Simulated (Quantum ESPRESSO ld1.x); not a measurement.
Species: Fm14+. Configuration: [Hg] 5f5 6p1. All-electron calculation, Dirac Kohn-Sham, PBEsol, spin-unpolarised, spherical densities, point nucleus; open shells are shared between the two j in proportion to 2j + 1. Program: ld1.x of Quantum ESPRESSO 7.5.

Normalised radial functions P(r) = r R(r) (large component), r in bohr:

r	5d3/2	6p1/2	5f5/2
0.0005796	0.0000	0.0155	0.0000
0.0007669	0.0001	0.0192	0.0000
0.001023	0.0001	0.0243	0.0000
0.001353	0.0003	0.0306	0.0000
0.001805	0.0005	0.0393	0.0000
0.002407	0.0009	0.0508	0.0000
0.003185	0.0016	0.0657	0.0000
0.004249	0.0031	0.0859	0.0000
0.005621	0.0058	0.1114	0.0000
0.007498	0.0113	0.1441	0.0001
0.00992	0.0216	0.1811	0.0003
0.01323	0.0413	0.2198	0.0009
0.01751	0.0760	0.2474	0.0023
0.02335	0.1371	0.2459	0.0061
0.03114	0.2339	0.1875	0.0153
0.04121	0.3632	0.0565	0.0358
0.05496	0.5066	-0.1398	0.0806
0.07272	0.5843	-0.3102	0.1639
0.09699	0.4796	-0.3173	0.3049
0.1283	0.1095	-0.0627	0.4857
0.1712	-0.4517	0.3340	0.6474
0.2265	-0.8087	0.4632	0.6487
0.302	-0.5476	0.0496	0.3538
0.4029	0.3389	-0.5627	-0.2331
0.533	1.1885	-0.5913	-0.8550
0.7109	1.3834	0.1873	-1.2022
0.9407	0.9351	0.9990	-1.0937
1.255	0.3742	1.0931	-0.6761
1.66	0.0860	0.5975	-0.2744
2.214	0.0089	0.1587	-0.0612
2.929	0.0004	0.0190	-0.0067
3.907	0.0000	0.0007	-0.0002

5d3/2: eigenvalue -401.17 eV, 2 radial nodes at r = 0.136, 0.366 bohr, <r> = 0.703 bohr, 90 % of the charge inside 1.01 bohr. 6p1/2: eigenvalue -258.66 eV, 4 radial nodes at r = 0.0451, 0.134, 0.309, 0.673 bohr, <r> = 1.15 bohr, 90 % of the charge inside 1.61 bohr. 5f5/2: eigenvalue -250.22 eV, 1 radial node at r = 0.363 bohr, <r> = 0.853 bohr, 90 % of the charge inside 1.26 bohr.

The calculation behind this took 0.88 s of wall time on one thread (processor not recorded).
